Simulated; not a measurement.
Reactions of C₂H₃F₂GeN, SMILES `[CH3][Ge]([F])([F])[C]#N`.

Gas-phase electronic energies from the program, PBE0-D4/def2-TZVP geometries. CCSD(T)/CBS is the MP2 limit (def2-TZVPP, def2-QZVPP) plus CCSD(T) − MP2 in def2-TZVPP, frozen cores. This one scheme is used for every species. Elements past krypton have def2 core potentials. For Ge, W outer-core shells are correlated without core-valence functions, which leaves a few kJ/mol of doubt a bond. Scalar relativity is left out up to krypton. One conformer a species, not always the lowest.

Problem. Order these by ΔE at CCSD(T)/CBS, lowest first. (Estimate.)
A. `[CH3][Ge]([F])([F])[C]#N` + SiH₄ → `[CH3][Ge]([F])([F])[SiH3]` + `C#N`
B. `[CH3][Ge]([F])([F])[C]#N` + `[AlH3]` → `[CH3][Ge]([F])([F])[AlH2]` + `C#N`
C. `[CH3][Ge]([F])([F])[C]#N` + `CSC(C)C` → `C[S][Ge]([CH3])([F])[F]` + `CC(C)C#N`
D. `[CH3][Ge]([F])([F])[C]#N` + `[NH2][W]([OH])(=[S])=[S]` → `C[O][W]([NH2])(=[S])=[S]` + `N#[C][GeH]([F])[F]`
E. `[CH3][Ge]([F])([F])[C]#N` + `C=N` → `C=NC#N` + `[CH3][GeH]([F])[F]`
F. `[CH3][Ge]([F])([F])[C]#N` + `CCC(=O)OC` → `CCOC(=O)CC` + `N#[C][GeH]([F])[F]`

Solution. C (-17.8 kcal/mol), B (-3.5 kcal/mol), A (-0.4 kcal/mol), F (+11.3 kcal/mol), E (+13.9 kcal/mol), D (+24.4 kcal/mol).

Largest T1 diagnostic: 0.022, for `[NH2][W]([OH])(=[S])=[S]`.

Wall times of runs on species here: PBE0-D4/def2-TZVP vibrational analysis (14 runs), 3.6 s to 4.4 min each. They ran on 2 to 8 threads of various Arm Neoverse and Intel Xeon processors (where recorded), plus one NVIDIA H100 GPU for 2 of the runs. Some shared hosts and GPUs; development build.
